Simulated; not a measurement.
`B[S][AlH2]` + `C[SiH2]N` → `BN[SiH2]C` + `[AlH2][SH]` at 500 K and 1 bar (ligand exchange at a B–S bond).

Gas-phase electronic energies from the program, PBE0-D4/def2-TZVP geometries. CBS: MP2 limit from def2 TZ/QZ plus the TZ coupled-cluster correction, frozen cores. This one scheme is used for every species. One conformer a species, not always the lowest.

```tsv
species	CCSD(T)/CBS energy (Eh)	H − E (kJ/mol)	S (J/(mol·K))
`B[S][AlH2]`	-667.02114	131.1	353.4
`C[SiH2]N`	-386.08232	247.9	360.4
`BN[SiH2]C`	-411.50828	288.8	398.4
`[AlH2][SH]`	-641.61836	86.7	303.7
```

H − E and S are ideal-gas, rigid-rotor, harmonic terms from PBE0-D4/def2-TZVP, for one conformer and one mirror image of each species. 1 Eh = 2625.50 kJ/mol, R = 8.31446 J/(mol·K).

**Question.** By hand: ΔE, ΔH, ΔS and ΔG.

**Answer.** ΔE = (-411.50828) + (-641.61836) − (-667.02114) − (-386.08232) = -0.02318 Eh = -60.9 kJ/mol. Δ(H − E) = 288.8 + 86.7 − 131.1 − 247.9 = -3.5, so ΔH = -64.4 kJ/mol. ΔS = 398.4 + 303.7 − 353.4 − 360.4 = -11.7 J/(mol·K). ΔG = -64.4 − 500 × (-11.7)/1000 = -58.6 kJ/mol.

**Question.** By hand: the equilibrium constant, and the temperature at which ΔG would vanish if ΔH and ΔS stayed fixed.

**Answer.** log₁₀ K = −ΔG/(RT ln 10) = 6.1. ΔG = 0 at ΔH/ΔS = 5504 K, far beyond where these terms or the molecules hold.

The number of gas molecules stays the same, so ΔS is small and ΔH decides. A doubt of 5 kJ/mol in ΔE shifts log₁₀ K by 0.5 here. Other conformers and mirror images would add mixing entropy, several J/(mol·K) or more a flexible species. Modes under 60 cm⁻¹, often nearly free rotors, make the harmonic entropy too high. These are equilibria of isolated gas molecules and say nothing of rates. Largest T1 diagnostic: 0.014 (customary marks: 0.02 for closed shells, 0.045 for open ones).

Wall-clock times of runs on species here (5 to 12 atoms): PBE0-D4/def2-TZVP relaxation (4 runs), 9 to 37 s each; PBE0-D4/def2-TZVP vibrational analysis (4 runs), 32 s to 3.8 min each. They ran on 2 threads of Arm Neoverse V1 (where recorded). Some hosts were shared, so the times are rough. The program was a development build.
